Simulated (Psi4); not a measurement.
C₃H₉O₃Si, charge +1, singlet, geometry from GFN2-xTB (a state made from the parent by changing its charge); CAM-B3LYP/STO-3G in Psi4.

Input for Psi4:
```
memory 2 GB

molecule mol {
1 1
  C    -0.741345    2.707650   -0.131389
  O     0.082883    1.556769    0.038889
  Si   -0.000187   -0.000130   -0.000361
  O     1.273154   -0.855197    0.281860
  C     2.654685   -0.701947    0.599165
  O    -1.355219   -0.701506   -0.322903
  C    -1.913679   -2.005572   -0.465690
  H    -1.760087    2.436815   -0.397256
  H    -0.734293    3.261195    0.806866
  H    -0.297995    3.315400   -0.919365
  H     2.929596    0.344765    0.703011
  H     2.837854   -1.231435    1.533481
  H     3.231077   -1.162182   -0.202589
  H    -2.697026   -2.113862    0.283645
  H    -2.348196   -2.069260   -1.462682
  H    -1.162822   -2.780927   -0.335336
}

set basis sto-3g
set reference rks

energy('cam-b3lyp')
print_variables()
```

What the program printed (banner, timings and long lists left out):

```
   => Loading Basis Set <=

    Name: STO-3G
    Role: ORBITAL
    Keyword: BASIS

         ---------------------------------------------------------
                                   SCF
               by Justin Turney, Rob Parrish, Andy Simmonett
                          and Daniel G. A. Smith
                              RKS Reference
         ---------------------------------------------------------

  ==> Geometry <==

    Molecular point group: c1
    Full point group: C1

    Geometry (in Angstrom), charge = 1, multiplicity = 1:

       Center              X                  Y                   Z               Mass
    ------------   -----------------  -----------------  -----------------  -----------------
         C           -0.741360511174     2.707654101004    -0.131309110225    12.000000000000
         O            0.082867488826     1.556773101004     0.038968889775    15.994914619570
         SI          -0.000202511174    -0.000125898996    -0.000281110225    27.976926534650
         O            1.273138488826    -0.855192898996     0.281939889775    15.994914619570
         C            2.654669488826    -0.701942898996     0.599244889775    12.000000000000
         O           -1.355234511174    -0.701501898996    -0.322823110225    15.994914619570
         C           -1.913694511174    -2.005567898996    -0.465610110225    12.000000000000
         H           -1.760102511174     2.436819101004    -0.397176110225     1.007825032230
         H           -0.734308511174     3.261199101004     0.806945889775     1.007825032230
         H           -0.298010511174     3.315404101004    -0.919285110225     1.007825032230
         H            2.929580488826     0.344769101004     0.703090889775     1.007825032230
         H            2.837838488826    -1.231430898996     1.533560889775     1.007825032230
         H            3.231061488826    -1.162177898996    -0.202509110225     1.007825032230
         H           -2.697041511174    -2.113857898996     0.283724889775     1.007825032230
         H           -2.348211511174    -2.069255898996    -1.462602110225     1.007825032230
         H           -1.162837511174    -2.780922898996    -0.335256110225     1.007825032230

  Running in c1 symmetry.

  Rotational constants: A =      0.06672  B =      0.06667  C =      0.03399 [cm^-1]
  Rotational constants: A =   2000.08742  B =   1998.84471  C =   1019.07512 [MHz]
  Nuclear repulsion =  404.341646512298666

  Charge       = 1
  Multiplicity = 1
  Electrons    = 64
  Nalpha       = 32
  Nbeta        = 32

  ==> Algorithm <==

  SCF Algorithm Type is DF.
  DIIS enabled.
  MOM disabled.
  Fractional occupation disabled.
  Guess Type is SAD.
  Energy threshold   = 1.00e-06
  Density threshold  = 1.00e-06
  Integral threshold = 1.00e-12

  ==> Primary Basis <==

  Basis Set: STO-3G
    Blend: STO-3G
    Number of shells: 32
    Number of basis functions: 48
    Number of Cartesian functions: 48
    Spherical Harmonics?: true
    Max angular momentum: 1

  ==> DFT Potential <==

   => LibXC <=

    Version 7.1.2
    S. Lehtola, C. Steigemann, M. J. T. Oliveira, and M. A. L. Marques,  SoftwareX 7, 1–5 (2018) (10.1016/j.softx.2017.11.002)

   => Composite Functional: CAM-B3LYP <=

    CAM-B3LYP Hyb-GGA Exchange-Correlation Functional

    T. Yanai, D. P. Tew, and N. C. Handy,  Chem. Phys. Lett. 393, 51 (2004) (10.1016/j.cplett.2004.06.011)

    Deriv               =              1
    GGA                 =           TRUE
    Meta                =          FALSE

    Exchange Hybrid     =           TRUE
    MP2 Hybrid          =          FALSE

   => Exchange Functionals <=

    0.3500         Becke 88 [omega = 0.3300]
    0.4600   Short-range recipe for B88 functional - erf [omega = 0.3300]

   => Exact (HF) Exchange <=

    0.4600            HF,LR [omega = 0.3300]
    0.1900               HF

   => Correlation Functionals <=

    0.1900   Vosko, Wilk & Nusair (VWN5)
    0.8100   Lee, Yang & Parr

   => LibXC Density Thresholds  <==

    XC_HYB_GGA_XC_CAM_B3LYP:  1.00E-14

   => Molecular Quadrature <=

    Radial Scheme          =       TREUTLER
    Pruning Scheme         =           NONE
    Nuclear Scheme         =       TREUTLER

    Blocking Scheme        =         OCTREE
    BS radius alpha        =              1
    Pruning alpha          =              1
    Radial Points          =             75
    Spherical Points       =            302
    Total Points           =         339629
    Total Blocks           =           2536
    Max Points             =            256
    Max Functions          =             44
    Weights Tolerance      =       1.00E-15

   => Loading Basis Set <=

    Name: (STO-3G AUX)
    Role: JKFIT
    Keyword: DF_BASIS_SCF

  ==> Integral Setup <==

  SCF_SUBTYPE=INCORE selected. In-core MEM_DF algorithm will be used.
  Using in-core AOs.

  ==> MemDFJK: Density-Fitted J/K Matrices <==

    J tasked:                   Yes
    K tasked:                   Yes
    wK tasked:                  Yes
    Omega:                3.300E-01
    Algorithm:                 Core
    Schwarz Cutoff:           1E-12
    Mask sparsity (%):       2.6042
    Fitting Condition:        1E-10

   => Auxiliary Basis Set <=

  Basis Set: (STO-3G AUX)
    Blend: DEF2-UNIVERSAL-JKFIT
    Number of shells: 242
    Number of basis functions: 746
    Number of Cartesian functions: 881
    Spherical Harmonics?: true
    Max angular momentum: 4

  Minimum eigenvalue in the overlap matrix is 2.3022145603E-01.
  Reciprocal condition number of the overlap matrix is 1.0294788036E-01.
    Using symmetric orthogonalization.

  ==> Pre-Iterations <==

  SCF Guess: Superposition of Atomic Densities via on-the-fly atomic UHF (no occupation information).

   -------------------------
    Irrep   Nso     Nmo
   -------------------------
     A         48      48
   -------------------------
    Total      48      48
   -------------------------

  ==> Iterations <==

                           Total Energy        Delta E     RMS |[F,P]|

   @DF-RKS iter SAD:  -623.11300266632270   -6.23113e+02   0.00000e+00
   @DF-RKS iter   1:  -626.49511930610936   -3.38212e+00   8.61686e-03 DIIS/ADIIS
   @DF-RKS iter   2:  -626.57768794973174   -8.25686e-02   6.02486e-03 DIIS/ADIIS
   @DF-RKS iter   3:  -626.62670155854562   -4.90136e-02   4.89920e-04 DIIS/ADIIS
   @DF-RKS iter   4:  -626.62712835923753   -4.26801e-04   1.11150e-04 DIIS/ADIIS
   @DF-RKS iter   5:  -626.62714744510356   -1.90859e-05   2.86319e-05 DIIS
   @DF-RKS iter   6:  -626.62714900620699   -1.56110e-06   4.48641e-06 DIIS
   @DF-RKS iter   7:  -626.62714909530621   -8.90992e-08   1.88273e-06 DIIS
   @DF-RKS iter   8:  -626.62714910149612   -6.18991e-09   8.29057e-07 DIIS
  Energy and wave function converged.

  ==> Post-Iterations <==

   Electrons on quadrature grid:
      Ntotal   =   63.9999992056 ; deviation = -7.944e-07

    Orbital Energies [Eh]
    ---------------------

    Doubly Occupied:

       1A    -65.781957     2A    -19.169360     3A    -19.169321
       4A    -19.169234     5A    -10.323952     6A    -10.323910
       7A    -10.323905     8A     -5.506263     9A     -3.808454
      10A     -3.808451    11A     -3.805044    12A     -1.281753
      13A     -1.246508    14A     -1.246439    15A     -0.947899
      16A     -0.917483    17A     -0.917435    18A     -0.750000
      19A     -0.701568    20A     -0.701536    21A     -0.673155
      22A     -0.655890    23A     -0.655857    24A     -0.652533
      25A     -0.652530    26A     -0.648779    27A     -0.549064
      28A     -0.482261    29A     -0.482173    30A     -0.477828
      31A     -0.448143    32A     -0.448090

    Virtual:

      33A     -0.054056    34A     -0.044900    35A      0.133178
      36A      0.133317    37A      0.257795    38A      0.321187
      39A      0.321294    40A      0.342941    41A      0.342971
      42A      0.345435    43A      0.350741    44A      0.361688
      45A      0.361738    46A      0.377986    47A      0.411443
      48A      0.411648

    Final Occupation by Irrep:
              A
    DOCC [    32 ]
    NA   [    32 ]
    NB   [    32 ]

  @DF-RKS Final Energy:  -626.62714910149612

   => Energetics <=

    Nuclear Repulsion Energy =            404.3416465122986665
    One-Electron Energy =               -1655.0201122540270262
    Two-Electron Energy =                 672.8979657678831927
    DFT Exchange-Correlation Energy =     -48.8466491276509913
    Empirical Dispersion Energy =           0.0000000000000000
    VV10 Nonlocal Energy =                  0.0000000000000000
    Total Energy =                       -626.6271491014961157

Computation Completed

Properties will be evaluated at   0.000000,   0.000000,   0.000000 [a0]

Properties computed using the SCF density matrix

 Multipole Moments:

 ------------------------------------------------------------------------------------
     Multipole            Electronic (a.u.)      Nuclear  (a.u.)        Total (a.u.)
 ------------------------------------------------------------------------------------

 L = 1.  Multiply by 2.5417464519 to convert [e a0] to [Debye]
 Dipole X            :          0.0003869           -0.0019053           -0.0015183
 Dipole Y            :         -0.0009889            0.0005094           -0.0004795
 Dipole Z            :         -0.0081937            0.0098225            0.0016288
 Magnitude           :                                                    0.0022778

 ------------------------------------------------------------------------------------

  Variable Map:
  ----------------------------------------------------------------------------
  "CURRENT ENERGY"              =>    -626.627149101496
  "CURRENT REFERENCE ENERGY"    =>    -626.627149101496
  "DD SOLVATION ENERGY"         =>       0.000000000000
  "DFT FUNCTIONAL TOTAL ENERGY" =>    -626.627149101496
  "DFT TOTAL ENERGY"            =>    -626.627149101496
  "DFT VV10 ENERGY"             =>       0.000000000000
  "DFT XC ENERGY"               =>     -48.846649127651
  "GRID ELECTRONS ALPHA"        =>      31.999999602817
  "GRID ELECTRONS BETA"         =>      31.999999602817
  "GRID ELECTRONS TOTAL"        =>      63.999999205633
  "NUCLEAR REPULSION ENERGY"    =>     404.341646512299
  "ONE-ELECTRON ENERGY"         =>   -1655.020112254027
  "PCM POLARIZATION ENERGY"     =>       0.000000000000
  "PE ENERGY"                   =>       0.000000000000
  "SCF ITERATION ENERGY"        =>    -626.627149101496
  "SCF ITERATIONS"              =>       8.000000000000
  "SCF TOTAL ENERGY"            =>    -626.627149101496
  "TWO-ELECTRON ENERGY"         =>     672.897965767883
  "XC GRID RADIAL POINTS"       =>      75.000000000000
  "XC GRID SPHERICAL POINTS"    =>     302.000000000000
  "XC GRID TOTAL POINTS"        =>  339629.000000000000

  Array Variable Map:
  ----------------------------------------------------------------------------
  "CURRENT DIPOLE"              =>      -0.001518344049 ... 0.001628774390 1 by 3
  "SCF DIPOLE"                  =>      -0.001518344049 ... 0.001628774390 1 by 3
  "SCF TOTAL ENERGIES"          =>    -623.113002666323 ... -626.627149101496 1 by 9
```
